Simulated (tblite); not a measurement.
Compound: C6H15PSi.
Atom-mapped SMILES: `[SiH3:1][P:2]1[CH2:3][CH2:4][CH2:5][CH2:6][CH2:7][CH2:8]1` (hydrogens: H9, H10, H11 on Si1; H12, H13 on C3; H14, H15 on C4; H16, H17 on C5; H18, H19 on C6; H20, H21 on C7; H22, H23 on C8)

Geometry (GFN2-xTB, Å), atoms numbered from 1 in this order:
```xyz
23
C6H15PSi angstrom
Si     3.1842    0.1154    0.4210
P      1.0169    0.1020    0.9701
C      0.4234    1.3653   -0.2678
C     -1.0436    1.7540   -0.0744
C     -1.9329    0.5979    0.3804
C     -1.8644   -0.6527   -0.5045
C     -0.9669   -1.7480    0.0743
C      0.5243   -1.4289    0.0243
H      3.8185   -1.0137    1.1001
H      3.4552    0.0005   -1.0178
H      3.7477    1.3783    0.8961
H      1.0517    2.2548   -0.1677
H      0.5822    0.9573   -1.2705
H     -1.1099    2.5416    0.6796
H     -1.4259    2.1646   -1.0132
H     -1.6438    0.3247    1.3995
H     -2.9619    0.9632    0.4205
H     -1.5216   -0.3868   -1.5064
H     -2.8691   -1.0695   -0.6082
H     -1.1344   -2.6725   -0.4872
H     -1.2607   -1.9332    1.1104
H      0.8462   -1.3266   -1.0173
H      1.0800   -2.2607    0.4685
```

Level: GFN2-xTB in tblite, geometry and Hessian alike; calculated harmonic values, unscaled, isolated species. The method is semi-empirical: single wavenumbers can be off by several per cent or more. Modes of hydrogen on silicon can be 10 to 20 % off. One conformer, not necessarily the lowest.

Harmonic wavenumbers (cm⁻¹): 83.6, 103.1, 125.3, 153.2, 184.8, 234.3, 255.2, 302.7, 356.4, 444.5, 465.5, 474.5, 483.9, 540.1, 672.5, 702.1, 743.2, 756.9, 770.7, 800.0, 802.3, 829.2, 874.2, 935.6, 951.1, 986.9, 1037.5, 1044.9, 1110.1, 1117.8, 1145.7, 1171.4, 1188.0, 1209.9, 1242.9, 1255.5, 1273.4, 1288.7, 1340.8, 1347.7, 1352.1, 1366.9, 1443.2, 1453.1, 1474.7, 1488.1, 1490.7, 1498.8, 2209.2, 2262.5, 2271.1, 2910.7, 2920.2, 2937.6, 2941.9, 2944.4, 2947.6, 2956.3, 2959.6, 2968.9, 2974.5, 2979.9, 2985.9.

A = 2431, B = 967.5, C = 770.8 MHz; mass 146.068 u (most abundant isotopes); point group C1, symmetry number 1.

**Question.** What is the zero-point energy?

**Answer.** ½Σν̃ = 42272 cm⁻¹ = 120.86 kcal/mol.

**Question.** Entropy at 298.15 K, 1 bar (ideal gas, RRHO, classical rotation)?

**Answer.** Translation 40.87, rotation 29.56, vibration 27.98: S = 98.4 cal/(mol K).

**Question.** And Cp and H(298.15 K) − H(0)?

**Answer.** Cp = 42.12 cal/(mol K), of which vibrations give 34.18 (their classical limit is 63 R = 125.2); H(298.15 K) − H(0) = 7.13 kcal/mol without the zero-point energy, 4.76 from vibrations.

**Question.** Blend soft modes into free rotors: weight 1/[1 + (100 cm⁻¹/ν̃)⁴] for the oscillator and the rest for a rotor with moment μB/(μ + B), μ = h/(8π²ν), B = 10⁻⁴⁴ kg m². What vibrational entropy results?

**Answer.** 27.07 cal/(mol K) in place of 27.98, which changes −T·S at 298.15 K by +0.27 kcal/mol.

**Question.** What must be added to the electronic energy to get the Gibbs energy at 298.15 K and 1 bar?

**Answer.** ZPE + [H(298.15 K) − H(0)] − T·S = 120.86 + 7.13 − 29.34 = 98.65 kcal/mol.

**Question.** Which modes carry the vibrational entropy at 298.15 K?

**Answer.** 83.6 cm⁻¹: 3.80; 103.1 cm⁻¹: 3.39; 125.3 cm⁻¹: 3.02; 153.2 cm⁻¹: 2.63; 184.8 cm⁻¹: 2.28; 234.3 cm⁻¹: 1.85 cal/(mol K); the other 57 give 11.01 together.

**Question.** How do the functions run with temperature in this model?

**Answer.** 
```csv
T (K),S (cal/(mol K)),Cp (cal/(mol K)),H − H(0) (kcal/mol),G − H(0) (kcal/mol),ln q(vib)
150,76.6,23.9,2.27,-9.21,2.22
250,91.6,36.0,5.26,-17.63,4.76
400,112.6,54.7,12.08,-32.96,8.84
600,138.8,74.6,25.12,-58.13,14.52
900,173.0,93.9,50.63,-105.05,22.87
```

q(vib) and H(0) count from the zero-point level.

Hindered rotation and anharmonicity are outside this model. Other conformers, if any are populated, would add a mixing term that is left out. The structure is chiral; the term R ln 2 for an equal mix with its mirror image is left out.

Time and hardware: the GFN2-xTB harmonic vibrations run behind this (23 atoms in its input) took 1.8 s (wall time) on one thread of Arm Neoverse N1. The host was shared with other jobs, which can slow a run.
